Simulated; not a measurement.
Values are calculated unless marked as measured or tabulated.
Species: Th. Configuration: [Rn] 5f1 6d1 7s2 (not the ground configuration). Level of theory: scalar-relativistic Kohn-Sham, r2SCAN, spin-polarised, spherical densities, finite nucleus; open shells are filled with parallel spins first (spin-orbit coupling, left out, can overturn this in heavy ions); meta-GGA in the generalised Kohn-Sham scheme; Fermi nuclear charge, rms radius 5.7848 fm (a radial shooting solver on a logarithmic mesh with Libxc functionals).

Unscreened Slater integrals over Kohn-Sham orbitals (cm^-1). They are taken over the spin-up orbitals.

F0(5f,5f): 114920
F2(5f,5f): 54129
F4(5f,5f): 34388
F6(5f,5f): 24913
F0(5f,6d): 73156
F2(5f,6d): 26141
F4(5f,6d): 14683
G1(5f,6d): 21135
G3(5f,6d): 14148
G5(5f,6d): 10217
F0(5f,7s): 58596
G3(5f,7s): 5929.3
F0(5f,6p): 106650
F2(5f,6p): 50248
G2(5f,6p): 39035
G4(5f,6p): 27653
F0(6d,6d): 59882
F2(6d,6d): 30510
F4(6d,6d): 19898
F0(6d,7s): 51849
G2(6d,7s): 20590
F0(6d,6p): 72875
F2(6d,6p): 31812
G1(6d,6p): 32725
G3(6d,6p): 20365
F0(7s,7s): 47422
F0(7s,6p): 58324
G1(7s,6p): 5510.6
F0(6p,6p): 102960
F2(6p,6p): 56154

Derived for the open shells (J is the average intra-shell exchange parameter used in DFT+U). 5f: F4/F2 = 0.635, F6/F2 = 0.460, J = (286 F2 + 195 F4 + 250 F6)/6435 = 4416 cm^-1. 6d: Racah B = F2/49 - 5 F4/441 = 397.0 cm^-1, C = 35 F4/441 = 1579 cm^-1, C/B = 3.98, F4/F2 = 0.652, J = (F2 + F4)/14 = 3601 cm^-1.

Timing: the run behind this needed 0.39 s on one thread (processor not recorded).
